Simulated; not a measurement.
Stretching the Sb1–H2 bond in ClH2Sb (SMILES [Cl][SbH2]) (multiplicity 1 held, fragments rigid). Energies count from the point at 1.719 Å.
Geometry at that point (charge 0, multiplicity 1):
```tsv
atom	x (Å)	y (Å)	z (Å)
Sb	-0.3356	-0.3430	0.3187
H	-0.0005	-1.7012	-0.6794
H	-1.7192	0.0248	-0.6320
Cl	1.1081	1.1276	-0.8788
```

R- and RO- levels are restricted; in cc, def2 and unpolarised 6-31G sets they are followed outwards from rest. Unrestricted levels (U-) break spin symmetry where that is lower. Curves can end on different states.

Cores are frozen in the correlated methods. Filled d and f shells under p-block atoms count as core.

Codes used: the program. Each number belongs to the level named beside it. In def2 rows elements past Kr take small-core potentials, without spin–orbit coupling.

Problem. One of these levels gives 324.3 kJ/mol for the energy at R = 5.499 Å. Name it.
A) R-CCSD(T)/def2-SVP
B) R-MP2/def2-SVP
C) U-MP2/def2-SVP

Solution. B, R-MP2/def2-SVP. The others give 251.3 (U-MP2/def2-SVP), 226.1 (R-CCSD(T)/def2-SVP). This far out, restricted CCSD(T) has broken down and falls below unrestricted CCSD(T): its value, like that of R-MP2, reflects a failure of the method on a closed-shell reference and is not the bond's true energy.

Doubts at one or more of the structures used: a restricted determinant that unrestricted orbitals would lower (R-MP2/def2-SVP, R-CCSD(T)/def2-SVP); a spin-contaminated determinant (U-MP2/def2-SVP); other coupled-cluster roots lie near (R-CCSD(T)/def2-SVP); T1 above 0.05 (R-CCSD(T)/def2-SVP).
